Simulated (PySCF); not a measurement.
C9H9FO2.
Bonds: C1–C2, C2–O3, O3–C4, C4–O5 (double), C4–C6, C6–C7 (aromatic), C7–C8 (aromatic), C8–C9 (aromatic), C9–C10 (aromatic), C10–F11, C10–C12 (aromatic), C6–C12 (aromatic). Hydrogens: H13, H14, H15 on C1; H16, H17 on C2; H18 on C7; H19 on C8; H20 on C9; H21 on C12.

NICS is the negative of the GIAO shielding at a point without a nucleus: at the ring centre (0) and 1 Å above and below it (1); zz is the component along the ring normal. Level: GIAO PBE0/pcSseg-1 (PySCF, non-relativistic, gas phase) on the GFN2-xTB geometry, one conformer.

Ring bond lengths (Å), with Mayer bond orders in brackets: C6–C7 1.393 (1.43), C7–C8 1.383 (1.43), C8–C9 1.385 (1.41), C9–C10 1.385 (1.43), C10–C12 1.381 (1.41), C12–C6 1.391 (1.33).

Give the NICS values of each ring in ppm.

```json
{"ring": "C6–C7–C8–C9–C10–C12", "type": "6-membered carbocycle; formal bonds all aromatic", "NICS(0)": "-10.2", "NICS(1), two faces": "-11.4 / -11.4", "NICS(1)zz, two faces": "-27.3 / -27.3", "rms pucker (Å)": "0.00", "centre to ring atoms, mean (Å)": "1.39"}
```

What do they say, and how far can they be read as aromaticity?

- C6–C7–C8–C9–C10–C12: mean NICS(1)zz -27.3 ppm, shielded. For a flat ring without four-coordinate atoms the NICS criterion counts such a value as aromatic.

What does the geometric index give? HOMA = 1 − mean of α(R − Ropt)² over the ring bonds, with Krygowski's 1993 parameters (CC: Ropt 1.388 Å, α 257.7 Å⁻²).

- C6–C7–C8–C9–C10–C12: HOMA 0.99 = 1 − EN − GEO, with mean bond length 1.386 Å, EN = α(Ropt − mean)² = 0.001 and GEO = α × variance = 0.005. The geometric and the magnetic index point the same way.

At the second NICS(1) probe listed for ring C6–C7–C8–C9–C10–C12, 1 Å off the ring, what do the in-plane components average?

The isotropic value is a third of the trace: (3 × -11.4 − (-27.3))/2 = -3.5 ppm.

Hardware: an Arm Neoverse V1 with one thread, no GPU, on a shared host. Cost: 64 s. This is the whole shielding run at PBE0/pcSseg-1, SCF included.

The values belong to the conformer `[CH3:1][CH2:2][O:3][C:4](=[O:5])[c:6]1[cH:7][cH:8][cH:9][c:10]([F:11])[cH:12]1`: C1–C2–O3–C4 180°, C2–O3–C4–O5 0°, O3–C4–C6–C7 180°.
